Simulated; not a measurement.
Fm2+, 98 electrons, occupied as [Rn] 5f10 6d2 (not the ground configuration).

Calculated with a radial shooting solver on a logarithmic mesh with Libxc functionals: Dirac Kohn-Sham, PBE, spin-unpolarised, spherical densities, finite nucleus; open shells fill j = l - 1/2 first; Fermi nuclear charge, rms radius 5.89 fm (estimated from 0.836 A^(1/3) + 0.57 fm).

Energy parts (eV):
part                       energy
total                  -949131.34
kinetic                1221540.70
electron-nucleus      -2502931.31
Hartree                 347495.13
exchange-correlation    -15235.86

Orbitals (lengths in bohr, moments of r in powers of bohr; <r^-3> diverges for s and p1/2; r(max) is where P^2 peaks):
orbital	occ.	eigenvalue (eV)	<1/r>	r(max)	<r^-3>
1s1/2	2	-142161.6	143.4	0.006922	-
2s1/2	2	-27450.75	37.02	0.04254	-
2p1/2	2	-26590.69	37.10	0.02952	-
2p3/2	4	-20744.67	25.12	0.03955	48060
3s1/2	2	-7126.597	13.32	0.1207	-
3p1/2	2	-6723.535	13.26	0.1110	-
3p3/2	4	-5347.438	10.07	0.1307	12370
3d3/2	4	-4711.887	9.977	0.09984	2220
3d5/2	6	-4447.473	9.396	0.1049	1619
4s1/2	2	-1917.834	5.717	0.2676	-
4p1/2	2	-1729.483	5.614	0.2626	-
4p3/2	4	-1355.898	4.524	0.2998	3420
4d3/2	4	-1058.183	4.352	0.2864	586.6
4d5/2	6	-991.8491	4.147	0.2967	414.9
4f5/2	6	-599.6108	3.909	0.2476	107.6
4f7/2	8	-581.1849	3.832	0.2520	99.52
5s1/2	2	-459.1201	2.596	0.5443	-
5p1/2	2	-381.0895	2.487	0.5551	-
5p3/2	4	-284.1803	2.070	0.6289	882.2
5d3/2	4	-169.6366	1.854	0.6651	130.3
5d5/2	6	-155.2139	1.772	0.6880	90.42
5f5/2	6	-29.2981	1.287	0.8077	13.27
5f7/2	4	-27.1356	1.251	0.8239	11.92
6s1/2	2	-81.5294	1.096	1.133	-
6p1/2	2	-57.6195	0.9807	1.221	-
6p3/2	4	-41.5628	0.8010	1.427	136.3
6d3/2	2	-16.3973	0.5424	1.896	9.902
6d5/2	0	-15.3418	0.5115	2.000	6.485

The highest occupied level is 6d3/2 at -16.397 eV. Summed over all electrons, <r^2> = 58.60 bohr^2, which gives a Langevin (diamagnetic) susceptibility term of -46.4 x 10^-6 cm^3/mol.

Cost: the calculation behind this took 0.28 s of wall time on one thread (processor not recorded).
